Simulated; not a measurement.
Basis-set series for CH5BFN. Charge 0, multiplicity 1. The bonds changed during the relaxation, so this is another structure than the one it started from. All single points use the PBE0-D4/def2-TZVP geometry. It is one conformer, not always the lowest.

```xyz
9

B     0.2642   -0.2986    1.1176
C    -0.4505    0.0401   -0.2118
N     0.1087    0.3736   -1.3438
F    -1.7609    0.0217   -0.3215
H    -0.1219   -1.4131    1.4167
H     1.4623   -0.2135    0.9552
H    -0.1850    0.4885    1.9302
H    -0.4306    0.5827   -2.1709
H     1.1138    0.4187   -1.3718
```

```json
{"functional": "PBE0-D4", "basis": "def2-SVP", "functions": "81", "energy (Eh)": "-220.12369", "HOMO (eV)": "-7.99", "LUMO (eV)": "-1.01"}
{"functional": "PBE0-D4", "basis": "def2-TZVPP", "functions": "194", "energy (Eh)": "-220.38217", "HOMO (eV)": "-8.13", "LUMO (eV)": "-1.16"}
{"functional": "ωB97M-V", "basis": "def2-SVP", "functions": "81", "energy (Eh)": "-220.26863", "HOMO (eV)": "-10.17", "LUMO (eV)": "1.28"}
{"functional": "ωB97M-V", "basis": "def2-TZVPP", "functions": "194", "energy (Eh)": "-220.53758", "HOMO (eV)": "-10.36", "LUMO (eV)": "1.07"}
```

(1) Give the rows for def2-QZVPP. (Estimate.)

Results:

(1) Computed: 
| functional | basis | functions | energy (Eh) | HOMO (eV) | LUMO (eV) |
| --- | --- | --- | --- | --- | --- |
| PBE0-D4 | def2-QZVPP | 378 | -220.39421 | -8.15 | -1.23 |
| ωB97M-V | def2-QZVPP | 378 | -220.54885 | -10.38 | 0.98 |

Positive LUMOs are unbound and depend on the basis.

Wall-clock times of runs on this molecule (9 atoms): PBE0-D4/def2-SVP single point, 1.1 s; wB97M-V/def2-SVP single point, 4.4 s; PBE0-D4/def2-QZVPP single point, 6.5 s; wB97M-V/def2-TZVPP single point, 10 s; PBE0-D4/def2-TZVP relaxation, 17 s; PBE0-D4/def2-TZVP vibrational analysis, 1.7 min. They ran on 2 threads of Arm Neoverse V1. The hosts were shared with other jobs. The program was a development build.
